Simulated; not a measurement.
All-electron atom: Te II in [Kr] 4d10 5s2 5p2 6s1 (not the ground configuration). Method: scalar-relativistic Kohn-Sham, PBEsol, spin-polarised, spherical densities, finite nucleus; open shells are filled with parallel spins first (spin-orbit coupling, left out, can overturn this in heavy ions); Fermi nuclear charge, rms radius 4.7423 fm; computed with a radial shooting solver on a logarithmic mesh with Libxc functionals.

Normalised radial functions P(r) = r R(r), r in bohr:

r           4d up  5p down
0.005215   0.0003   0.0069
0.008294   0.0010   0.0153
0.01319    0.0036   0.0323
0.02081    0.0120   0.0631
0.0331     0.0385   0.1099
0.05222    0.1090   0.1514
0.08305    0.2659   0.1260
0.1321     0.4965  -0.0354
0.2084     0.5868  -0.2192
0.3315     0.1606  -0.0942
0.5229    -0.6878   0.2930
0.8317    -1.1083   0.2191
1.323     -0.7123  -0.4203
2.087     -0.2178  -0.7370
3.319     -0.0242  -0.4416
5.279     -0.0006  -0.0991
8.329     0.0000  -0.0056
13.25     0.0000  0.0000

4d up: eigenvalue -55.033 eV, 1 radial node at r = 0.364 bohr, <r> = 0.972 bohr, 90 % of the charge inside 1.49 bohr. 5p down (empty): eigenvalue -15.572 eV, 3 radial nodes at r = 0.122, 0.372, 0.993 bohr, <r> = 2.39 bohr, 90 % of the charge inside 3.53 bohr.

Run time: the calculation behind this took 0.17 s of wall time on one thread (processor not recorded).
